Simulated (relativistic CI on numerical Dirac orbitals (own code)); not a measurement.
## Electric-dipole lines of Ds³³⁺

Computed by Dirac-Coulomb-Breit CI, KLI orbitals optimised for each configuration, model QED (radiative potential, 1s self-energy scaled to tabulated hydrogen-like ionisation energies), unscaled Slater integrals (own radial code, finite nucleus).

Configuration list (outside the closed core [Kr] 4d10): 4f14 5s2 5p6 5d9, 4f14 5s2 5p6 5d8 5f, 4f14 5s2 5p5 5d10, 4f14 5s2 5p6 5d8 6s, 4f14 5s2 5p6 5d8 5g, 4f14 5s2 5p5 5d9 5f, 4f14 5s 5p6 5d10, 4f14 5s2 5p6 5d7 5f 6s, 4f14 5s2 5p6 5d8 6p, 4f14 5s2 5p5 5d9 5g, 4f14 5s 5p6 5d9 5f, 4f14 5s2 5p6 5d7 6s 6p, 4f14 5s2 5p6 5d8 6d, 4f14 5s2 5p6 5d7 5f 5g, 4f14 5s2 5p5 5d9 6s, 4f14 5s 5p6 5d9 5g, 4f14 5s2 5p6 5d8 6f, 4f14 5s2 5p6 5d8 7s, 4f14 5s2 5p5 5d9 6p, 4f14 5s2 5p6 5d8 7p, 4f13 5s2 5p6 5d10, 4f14 5p6 5d10 5f, 4f14 5p6 5d10 6p, 4f14 5s2 5p6 5d7 6s2, 4f14 5s2 5p6 5d6 5f 6s2, 4f14 5s2 5p6 5d6 5g 6s2, 4f14 5s2 5p5 5d7 5f 6s2, 4f14 5p6 5d10 6s, 4f14 5p5 5d10 5f 6s, 4f14 5p6 5d10 5g, 4f14 5p5 5d10 5f 5g, 4f14 5p6 5d9 6s2, 4f14 5p6 5d8 5f 6s2, 4f14 5p5 5d10 6s2, 4f14 5p6 5d8 5g 6s2, 4f14 5p5 5d9 5f 6s2. Double excitations out of closed p, d and f shells are left out; levels of such configurations are missing from the list, as are those of other unlisted configurations, and high levels can miss mixing partners.

| λ vac (nm) | Lower | Upper | A (s⁻¹) | log gf | S velocity/length |
| --- | --- | --- | --- | --- | --- |
| 2.9378 | 4f14 5s2 5p6 5d9 2D_5/2 [1] | 4f14 5s2 5p5 5d9 6s 2F°_7/2 [227] | 2.05e+12 | 0.33 | 0.83 |
| 3.2281 | 4f14 5s2 5p6 5d9 2D_3/2 [2] | 4f14 5s2 5p5 5d10 2P°_1/2 [204] | 1.22e+13 | 0.58 | 0.92 |
| 3.4054 | 4f14 5s2 5p6 5d9 2D_5/2 [1] | 4f14 5s2 5p6 5d8 6p 2P°_3/2 [122] | 2.07e+12 | 0.16 | 0.91 |
| 3.4117 | 4f14 5s2 5p6 5d9 2D_3/2 [2] | 4f14 5s2 5p6 5d8 6p 2F°_5/2 [152] | 1.85e+12 | 0.29 | 0.91 |
| 3.4218 | 4f14 5s2 5p6 5d9 2D_5/2 [1] | 4f14 5s2 5p6 5d8 6p 2D°_5/2 [121] | 1.36e+12 | 0.16 | 0.91 |
| 3.4355 | 4f14 5s2 5p6 5d9 2D_5/2 [1] | 4f14 5s2 5p6 5d8 6p 2D°_5/2 [120] | 1.45e+12 | 0.19 | 0.91 |
| 3.9318 | 4f14 5s2 5p6 5d9 2D_5/2 [1] | 4f14 5s2 5p6 5d8 6p 2F°_7/2 [113] | 2.44e+12 | 0.66 | 0.85 |
| 3.9338 | 4f14 5s2 5p6 5d9 2D_5/2 [1] | 4f14 5s2 5p6 5d8 6p 2P°_3/2 [112] | 2.36e+12 | 0.34 | 0.83 |
| 3.9558 | 4f14 5s2 5p6 5d9 2D_3/2 [2] | 4f14 5s2 5p6 5d8 6p 2D°_3/2 [115] | 3.64e+12 | 0.53 | 0.82 |
| 3.9590 | 4f14 5s2 5p6 5d9 2D_5/2 [1] | 4f14 5s2 5p6 5d8 6p 2D°_5/2 [110] | 1.92e+12 | 0.43 | 0.81 |
| 4.7254 | 4f14 5s2 5p6 5d9 2D_5/2 [1] | 4f14 5s2 5p6 5d8 5f 2P°_3/2 [82] | 9.85e+12 | 1.12 | 0.70 |
| 4.7341 | 4f14 5s2 5p6 5d9 2D_5/2 [1] | 4f14 5s2 5p6 5d8 5f 2F°_7/2 [80] | 9.77e+12 | 1.42 | 0.71 |
| 4.7433 | 4f14 5s2 5p6 5d9 2D_3/2 [2] | 4f14 5s2 5p6 5d8 5f 2F°_5/2 [104] | 1.03e+13 | 1.32 | 0.71 |
| 4.7687 | 4f14 5s2 5p6 5d9 2D_5/2 [1] | 4f14 5s2 5p6 5d8 5f 2D°_5/2 [79] | 9.01e+12 | 1.27 | 0.65 |
| 4.8405 | 4f14 5s2 5p6 5d9 2D_3/2 [2] | 4f14 5s2 5p6 5d8 5f 2D°_3/2 [101] | 8.19e+12 | 1.06 | 0.65 |
| 5.2007 | 4f14 5s2 5p6 5d9 2D_3/2 [2] | 4f14 5s2 5p6 5d8 5f 2P°_1/2 [94] | 3.89e+12 | 0.50 | 0.62 |
| 5.4176 | 4f14 5s2 5p6 5d8 5f 4P°_3/2 [3] | 4f14 5s2 5p6 5d8 5g 4P_1/2 [203] | 2.06e+12 | 0.26 | 0.93 |
| 5.4284 | 4f14 5s2 5p6 5d8 5f 4P°_3/2 [3] | 4f14 5s2 5p5 5d9 5f 4D_3/2 [198] | 1.14e+12 | 0.30 | 0.92 |
| 5.4377 | 4f14 5s2 5p6 5d8 5f 4D°_5/2 [4] | 4f14 5s2 5p5 5d9 5f 4D_3/2 [198] | 1.50e+12 | 0.43 | 0.88 |
| 5.4815 | 4f14 5s2 5p6 5d8 5f 4D°_5/2 [4] | 4f14 5s2 5p6 5d8 5g 2G_7/2 [193] | 8.42e+11 | 0.48 | 0.97 |
| 5.5168 | 4f14 5s2 5p6 5d8 5f 4F°_7/2 [5] | 4f14 5s2 5p6 5d8 5g 2G_7/2 [193] | 6.28e+11 | 0.36 | 0.93 |
| 5.5725 | 4f14 5s2 5p6 5d8 5f 4G°_9/2 [7] | 4f14 5s2 5p6 5d8 5g 2H_9/2 [194] | 6.49e+11 | 0.48 | 0.97 |
| 5.6002 | 4f14 5s2 5p6 5d8 5f 4H°_11/2 [10] | 4f14 5s2 5p6 5d8 5g 2H_9/2 [194] | 8.02e+11 | 0.58 | 0.90 |
| 5.6362 | 4f14 5s2 5p6 5d8 5f 2I°_13/2 [6] | 4f14 5s2 5p6 5d8 5g 2H_11/2 [184] | 6.00e+11 | 0.54 | 0.90 |
| 5.6463 | 4f14 5s2 5p6 5d8 5f 4G°_9/2 [7] | 4f14 5s2 5p6 5d8 5g 2H_11/2 [184] | 6.34e+11 | 0.56 | 1.11 |
| 5.6596 | 4f14 5s2 5p6 5d8 5f 4H°_13/2 [18] | 4f14 5s2 5p5 5d9 5f 4G_11/2 [214] | 9.44e+11 | 0.74 | 0.89 |
| 5.6748 | 4f14 5s2 5p6 5d8 5f 4H°_11/2 [10] | 4f14 5s2 5p6 5d8 5g 2H_11/2 [184] | 7.68e+11 | 0.65 | 1.01 |
| 5.7108 | 4f14 5s2 5p6 5d8 5f 4I°_15/2 [15] | 4f14 5s2 5p5 5d9 5f 4H_13/2 [195] | 1.20e+12 | 0.91 | 0.90 |
| 5.7138 | 4f14 5s2 5p6 5d8 5f 2I°_13/2 [6] | 4f14 5s2 5p6 5d8 5g 2I_13/2 [179] | 3.60e+11 | 0.39 | 1.09 |
| 5.7486 | 4f14 5s2 5p6 5d8 5f 2H°_9/2 [13] | 4f14 5s2 5p6 5d8 5g 2I_11/2 [186] | 1.04e+12 | 0.79 | 1.21 |
| 5.7535 | 4f14 5s2 5p6 5d8 5f 4H°_11/2 [10] | 4f14 5s2 5p6 5d8 5g 2I_13/2 [179] | 7.70e+11 | 0.73 | 1.25 |
| 5.8018 | 4f14 5s2 5p6 5d8 5f 4I°_11/2 [34] | 4f14 5s2 5p6 5d8 5g 4K_13/2 [306] | 1.15e+12 | 0.91 | 1.28 |
| 5.8051 | 4f14 5s2 5p6 5d8 5f 2I°_13/2 [6] | 4f14 5s2 5p6 5d8 5g 2K_15/2 [176] | 1.15e+12 | 0.97 | 1.30 |
| 5.8060 | 4f14 5s2 5p6 5d8 5f 2K°_13/2 [38] | 4f14 5s2 5p6 5d8 5g 2L_15/2 [317] | 1.03e+12 | 0.92 | 1.30 |
| 5.8088 | 4f14 5s2 5p6 5d8 5f 2H°_11/2 [20] | 4f14 5s2 5p5 5d9 5f 4H_13/2 [195] | 8.24e+11 | 0.77 | 1.06 |
| 5.8248 | 4f14 5s2 5p6 5d8 5f 2F°_7/2 [29] | 4f14 5s2 5p6 5d8 5g 2G_9/2 [243] | 1.42e+12 | 0.86 | 1.03 |
| 5.8325 | 4f14 5s2 5p6 5d8 5f 4G°_11/2 [23] | 4f14 5s2 5p5 5d9 5f 4G_11/2 [214] | 9.50e+11 | 0.76 | 0.95 |
| 5.8471 | 4f14 5s2 5p6 5d9 2D_5/2 [1] | 4f14 5s2 5p6 5d8 5f 4G°_7/2 [27] | 3.86e+11 | 0.20 | 0.67 |
| 5.9295 | 4f14 5s2 5p6 5d8 5f 4H°_13/2 [18] | 4f14 5s2 5p6 5d8 5g 4I_15/2 [178] | 1.02e+12 | 0.94 | 1.21 |
| 5.9506 | 4f14 5s2 5p6 5d8 5f 2I°_13/2 [6] | 4f14 5s2 5p5 5d9 5f 2H_11/2 [164] | 9.46e+11 | 0.78 | 0.88 |
| 5.9730 | 4f14 5s2 5p6 5d8 5f 4G°_11/2 [23] | 4f14 5s2 5p6 5d8 5g 4H_13/2 [190] | 9.12e+11 | 0.83 | 1.24 |
| 5.9950 | 4f14 5s2 5p6 5d8 5f 4I°_15/2 [15] | 4f14 5s2 5p6 5d8 5g 4K_17/2 [174] | 1.15e+12 | 1.05 | 1.30 |
| 6.0207 | 4f14 5s2 5p6 5d8 5f 4I°_15/2 [15] | 4f14 5s2 5p5 5d9 5f 4H_13/2 [171] | 6.45e+11 | 0.69 | 0.90 |
| 6.0353 | 4f14 5s2 5p6 5d8 5f 4H°_11/2 [10] | 4f14 5s2 5p5 5d9 5f 4G_9/2 [159] | 6.82e+11 | 0.57 | 0.86 |
| 6.0964 | 4f14 5s2 5p6 5d8 5f 4G°_9/2 [7] | 4f14 5s2 5p5 5d9 5f 4F_7/2 [150] | 6.33e+11 | 0.45 | 0.85 |

Terms are leading LS components. Brackets give the number of a level in order of energy, since labels repeat. The list gives strong lines, with weight on those to low levels, among the lowest 400 of 6698 levels, so that lines to higher ones, which can be the strongest, are missing. Levels whose partners in the same complex of configurations lie outside the list can be far off, and so can their lines. Rates are taken at the computed energies, electric ones in the length gauge. A velocity-to-length ratio far from 1 marks an uncertain rate.

At this charge energies of transitions that change n are usually good to better than 1 %, and those within a shell (Δn = 0) to a few per cent.

LS names give the leading component of a level, which can be under half, so a name can repeat, a term be missing and a line seem to break the LS rules.

Timing: the run behind this took 11 s (wall time) on one thread of Arm Neoverse V2. The host was shared with other jobs.
